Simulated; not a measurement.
A search over several starts for the lowest SCF solution of the cluster BeC₄ at the given spin, in a small basis.

```yaml
crystal:
  periodic: [false, false, false]
  atoms:
    - {symbol: Be, position_ang: [0.158321, -0.910989, -0.012615]}
    - {symbol: C, position_ang: [-1.543916, -0.477115, -0.009678]}
    - {symbol: C, position_ang: [0.581235, 0.779098, 0.012133]}
    - {symbol: C, position_ang: [1.614412, 0.071594, 0.004066]}
    - {symbol: C, position_ang: [-0.810042, 0.537412, 0.006093]}
basis:
  gaussian: {orbitals: def2-SVP, initial_orbitals: start.molden}
hamiltonian: {xc: pbe0, dispersion: d4}
output: {orbitals: {seedname: orbitals}}
```

The file start.molden holds the orbitals of an earlier run on this structure, at another level or in another basis.

```sh
$ dft run in.yaml --threads 4 --pin off --events-out ev --progress --plain --max-ram 3916MiB
```

Shortened log:

```
Functional definition: PBE0
766 factors; their error is unknown
mean field evaluation 1: about -4456.9171 eV, gradient 1.2e2 eV
mean field evaluation 2: about -4494.3965 eV, gradient 5.8e1 eV
mean field evaluation 4: about -4526.5863 eV, gradient 3.2e1 eV
mean field evaluation 8: about -4532.3742 eV, gradient 1.4e-1 eV
mean field evaluation 16: about -4532.3721 eV, gradient 8.4e-2 eV
mean field -4532.37425947 eV, -166.5616818820 hartree, gradient 6.6e-5 eV, S^2 0.000000; 1 other end points of the search recorded, 0 dependent functions left out
reference -4532.37428672 eV, -166.5616828835 hartree; 14, 14 occupied and 51, 51 virtual orbitals, 766 factors
Total energy: -4532.47150042 eV, -166.5652554210 hartree
```

It took 0.6 s on 4 threads of Arm Neoverse V1 on a shared host.

The structure comes from a short search, and lower isomers may exist.
